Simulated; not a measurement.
OV (SMILES [O]=[V]), quartet, geometry from GFN2-xTB (such geometries of metal compounds can be far from the true shape); WB97X/def2-SV(P).

This input is right and runs as meant.

The input:
Input:
```yaml
crystal:
  periodic: [false, false, false]
  atoms:
    - {symbol: V, position_ang: [-0.00000000, -0.00000000, -0.39310740]}
    - {symbol: O, position_ang: [0.00000000, 0.00000000, 1.13018377]}
basis:
  gaussian:
    orbitals: def2-SV_P_.json
hamiltonian:
  xc: {name: wB97X}
magnetization: {spin_polarized: true, initial_magnetization: 3}
```
The basis file holds def2-SV(P) in the JSON format of the Basis Set Exchange.

It converges to -1018.95188 Eh.

Edit:
Input:
```diff
 hamiltonian:
-  xc: {name: wB97X}
+  xc: {name: wB977X}
 magnetization: {spin_polarized: true, initial_magnetization: 3}
```

Q: Predict the outcome of the edited job.

A: The functional is misspelt as wB977X. The program stops before any SCF cycle: `Error: YAML parse error: error: line 10 column 7: hamiltonian.xc: no functional is named "wB977X"; the names, which are not case-sensitive, are SVWN5, SPW92, PBE, PBE0, PBEsol, revPBE, revPBE0, RPBE, rPW86-PBE, HSE06, wPBEh, LC-wPBE, HISS, HF, BLYP, B3LYP, …` (the list goes on).

Edit:
```diff
 crystal:
-  periodic: [false, false, false]
   atoms:
```

Q: Predict the outcome of the edited job.

A: periodic was left out. The program stops before any SCF cycle: `Error: YAML parse error: error: line 2 column 3: crystal: missing field 'lattice' (a structure is typed as 'lattice' and 'atoms', a molecule's as 'atoms' in Å alone, or read from a run's directory, 'checkpoint')`.

Edit:
```diff
 magnetization: {spin_polarized: true, initial_magnetization: 3}
+accuracy: tight
```

Q: What happens when this is run?

A: accuracy has a value that isn't offered. The program stops before any SCF cycle: `Error: YAML parse error: error: line 12 column 1: unknown variant 'tight', expected one of low, medium, high`.

Edit:
```diff
   xc: {name: wB97X}
-magnetization: {spin_polarized: true, initial_magnetization: 3}
+magnetization: {spin_polarized: true, initial_magnetization: 4}
```

Q: What does the program do after this edit?

A: initial_magnetization was given the multiplicity, not the unpaired electrons. The program stops before any SCF cycle: `Error: a molecule whose nuclei and cores have a total charge of 31 cannot have a net charge of 0 together with 4 unpaired electrons`.
